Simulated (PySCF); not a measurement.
Identify the unknown among the candidates.

All candidates are C6H9NS.

* Dipole: 3.27 D [wB97X-D/def2-SVPD]
* Rotational structure: rotational constants A, B, C: 2.488, 1.068, 0.858 GHz [PBE0-D3(BJ)/def2-SVP]
* UV, strongest line: among the 6 lowest singlet transitions: S5 at 7.24 eV (171 nm, f = 0.343) [TDDFT wB97X-D/def2-SVPD]
* Polarisability: 97.3 au [wB97X-D/def2-SVPD]
* UV, first state: lowest singlet excitation: 5.41 eV (229 nm, f = 0.003) [TDDFT wB97X-D/def2-SVPD]

Gas-phase values; electronic properties from PySCF, density fitting. Levels stand in brackets. Geometry: PBE0-D3(BJ)/def2-SVP, one conformer, isolated molecule.

Question: Which candidate is it?
A. `C[C@@H]1CC[C@H](C#N)S1`
B. `C#CCN(C)C(C)=S`
C. `C=CC[C@@H](C#N)SC`
D. `CSc1cccn1C`

Answer: C. It is `C=CC[C@@H](C#N)SC`. Numbering: `[CH2:1]=[CH:2][CH2:3][C@@H:4]([C:5]#[N:6])[S:7][CH3:8]`. Its formula, C6H9NS, gives 3 degrees of unsaturation: 0 rings and 3 π bonds in the structure found. The optimised geometry has point group C1 and is an asymmetric top.

The others, at the same levels:
- `C[C@@H]1CC[C@H](C#N)S1` fails: its computed lowest singlet excitation is 5.13 eV (242 nm, f = 0.001) (against 5.41 eV), strongest line among the 6 lowest singlet transitions is S3 at 6.40 eV (194 nm, f = 0.021) (against S5 at 7.24 eV) and static isotropic polarisability is 91.2 au (against 97.3 au).
- `CSc1cccn1C` fails: its computed lowest singlet excitation is 5.04 eV (246 nm, f = 0.000) (against 5.41 eV), strongest line among the 6 lowest singlet transitions is S3 at 5.81 eV (214 nm, f = 0.300) (against S5 at 7.24 eV) and static isotropic polarisability is 99.0 au (against 97.3 au).
- `C#CCN(C)C(C)=S` fails: its computed lowest singlet excitation is 3.49 eV (355 nm, f = 0.000) (against 5.41 eV), strongest line among the 6 lowest singlet transitions is S2 at 5.09 eV (243 nm, f = 0.274) (against S5 at 7.24 eV) and static isotropic polarisability is 104.0 au (against 97.3 au).

Each candidate is one conformer, not necessarily the lowest. Dipoles, sizes and rotational constants follow the conformer. The torsions of the flexible species, by atom-mapped SMILES:
- `[CH2:1]=[CH:2][CH2:3][C@@H:4]([C:5]#[N:6])[S:7][CH3:8]`: C1–C2–C3–C4 117°, C2–C3–C4–C5 60°, C3–C4–S7–C8 -68°
- `[CH3:1][S:2][c:3]1[cH:4][cH:5][cH:6][n:7]1[CH3:8]`: C1–S2–C3–C4 1°
- `[CH:1]#[C:2][CH2:3][N:4]([CH3:5])[C:6]([CH3:7])=[S:8]`: C2–C3–N4–C5 58°, C3–N4–C6–C7 179°

The conformers of `C[C@@H]1CC[C@H](C#N)S1` aren't listed.

Wall time of the runs with 17 atoms in the input: TDDFT wB97X-D/def2-SVPD (4 runs), 82 s to 2.9 min each; PBE0-D3(BJ)/def2-SVP geometry optimisation, 3.6 min. They ran on one thread (processor not recorded). Each time covers all that its run computed.
